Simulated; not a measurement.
1,2-elimination

Start structure (C2H6Cl2OSn, closed shell), relaxed at PBE0-D4/def2-TZVP:

```
atom    x (Å)    y (Å)    z (Å)
 Sn1  -0.5304   0.4839   0.0991
  O2   0.9419  -0.7734  -0.0349
  C3   1.8724  -0.9245   1.0168
  C4  -1.7011   0.4202  -1.6557
  H5  -1.1612  -0.1655  -2.3986
 Cl6  -1.7124  -0.0610   2.0212
 Cl7   0.3984   2.5704   0.5147
  H8   2.4140   0.0061   1.2215
  H9   2.5968  -1.6830   0.7105
 H10   1.3929  -1.2607   1.9432
 H11  -1.8555   1.4364  -2.0137
 H12  -2.6558  -0.0489  -1.4244
```

The step: C₂H₆Cl₂OSn ([CH3][O][Sn]([CH3])([Cl])[Cl]) → CH₂Cl₂Sn ([CH2][Sn]([Cl])[Cl]) + CH₄O ([CH3][OH]) (still joined by a long Sn–O bond); bonds formed: O2–H5; bonds broken: C4–H5; bonds weakened to dative contacts: Sn1–O2. Basis: def2-TZVPP and def2-QZVPP; cores frozen in the correlated methods. Filled d shells of the heavier atoms are correlated. Core potentials replace the inner electrons of the atoms past krypton. The def2 sets are not built for correlating such inner shells, so the correlated values are less sure here. Extrapolation: Hartree–Fock as exp(−7.88 √X), correlation as X^−2.97. Energies below are by CCSD(T) at an estimated basis limit (MP2 extrapolated from triple and quadruple zeta, plus CCSD(T) − MP2 in triple zeta).

(1) What are the electronic barrier and the energy of the step, from the start structure to the end structure? (An estimate is asked for; the value comes from the calculation.)

No T1 diagnostic of these runs exceeds 0.014. The restricted Hartree–Fock reference is unstable towards an unrestricted one at one or more of these structures. The start structure is not quite a true minimum (one mode of 33i cm⁻¹).

## Answers

(1) The calculation gives: Barrier 56.94 kcal/mol; step energy 52.81 kcal/mol (uphill); reverse barrier, their difference, 4.13 kcal/mol. Barrier and step energy count from the start structure, the reverse barrier from the end structure.

The saddle point: One imaginary mode of 673i cm⁻¹.
```csv
pair,start (Å),saddle (Å),end (Å)
O2–H5,3.22,1.10,0.98
Sn1–O2,1.94,2.17,2.28
C4–H5,1.09,1.65,2.38
```

Zero-point energy (harmonic, PBE0-D4): ZPE is 50.34 kcal/mol at the start and 47.59 kcal/mol at the saddle, so the barrier goes from 56.94 to 54.19 kcal/mol.

Labels in which every atom is bracketed show which atoms are joined, not bond orders.

For scale, one of the runs: CCSD(T)/def2-TZVPP, 311 basis functions, launched by `dft run in.yaml --threads 2 --pin off --events-out ev --progress --plain --max-ram 32768MiB --backend cuda --devices 0, --max-vram 18GiB`. Time: 25 s of wall clock on 2 CPU threads of an AMD EPYC 7R13 and a share of one NVIDIA H100; the host was shared. Peak host memory: 0.93 GiB.
